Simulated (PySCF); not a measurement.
A calculated (PBE0, PySCF 2.14, cc-pVDZ-X2C, the spin-free X2C one-electron Hamiltonian (Gaussian nucleus)) atom or ion has these occupied shells.

| shell | electrons | orbital energy (eV) | rms radius, mean of both spins (bohr) |
| --- | --- | --- | --- |
| 1s α | 1 | -138406.9 | 0.0136 |
| 1s β | 1 | -138406.9 | 0.0136 |
| 2s α | 1 | -26673.2 | 0.0552 |
| 2s β | 1 | -26673.1 | 0.0552 |
| 2p α | 3 | -21794.3 | 0.0531 |
| 2p β | 3 | -21794.3 | 0.0531 |
| 3s α | 1 | -6919.0 | 0.141 |
| 3s β | 1 | -6918.3 | 0.141 |
| 3p α | 3 | -5577.1 | 0.148 |
| 3p β | 3 | -5576.3 | 0.148 |
| 3d α | 5 | -4437.7 | 0.136 |
| 3d β | 5 | -4437.0 | 0.136 |
| 4s α | 1 | -1852.0 | 0.302 |
| 4s β | 1 | -1851.6 | 0.302 |
| 4p α | 3 | -1410.3 | 0.327 |
| 4p β | 3 | -1409.9 | 0.327 |
| 4d α | 5 | -979.67 | 0.343 |
| 4d β | 5 | -979.22 | 0.343 |
| 4f α | 7 | -555.68 | 0.334 |
| 4f β | 7 | -554.85 | 0.334 |
| 5s α | 1 | -432.53 | 0.613 |
| 5s β | 1 | -430.24 | 0.613 |
| 5p α | 3 | -290.08 | 0.691 |
| 5p β | 3 | -287.12 | 0.691 |
| 5d α | 5 | -143.45 | 0.808 |
| 5d β | 5 | -139.56 | 0.808 |
| 6s α | 1 | -65.807 | 1.35 |
| 6s β | 1 | -63.072 | 1.35 |
| 6p α | 3 | -30.894 | 1.70 |
| 6p β | 3 | -28.726 | 1.70 |
| 5f α | 7 | -12.271 | 1.22 |
| 5f β | 3 | -9.969 | 1.22 |
| 7s α | 1 | -5.440 | 3.99 |
| 7s β | 1 | -4.899 | 3.99 |
| 6d α | 1 | -3.144 | 3.31 |

Task: Name the element and its charge.

Result: Es (einsteinium, neutral), in [Rn] 5f10 6d1 7s2, one real determinant (an excited configuration).
